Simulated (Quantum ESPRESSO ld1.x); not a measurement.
Problem. These are the eigenvalues of the occupied orbitals of an atom or ion with whole-number occupations (eV). Method: scalar-relativistic Kohn-Sham, LDA (Slater exchange, Gunnarsson-Lundqvist correlation), spin-unpolarised, spherical densities, point nucleus; computed with ld1.x of Quantum ESPRESSO 7.5.

orbital   eigenvalue
1s       -142905.110
2s        -27625.080
2p        -22154.382
3s         -7164.592
3p         -5676.954
3d         -4561.354
4s         -1919.955
4p         -1436.486
4d         -1011.803
4f          -581.943
5s          -452.660
5p          -297.230
5d          -151.685
6s           -75.670
6p           -40.330
5f           -20.326

Which element is it, and in what charge state? The configuration may be excited.

Solution. Z = 100, fermium, charge +2: Fm2+ in [Rn] 5f12. The list shows which subshells hold electrons but not how many an open one holds; the 1s level, -5251.7 hartree, gives Z - s = 102.5 by -(Z - s)^2/2, which with screening and relativity narrows Z to a few neighbours, and the depths of the outer levels then fix element, charge and occupations together.

Time and hardware: the run behind this took 0.75 s (wall time) on one thread (processor not recorded).
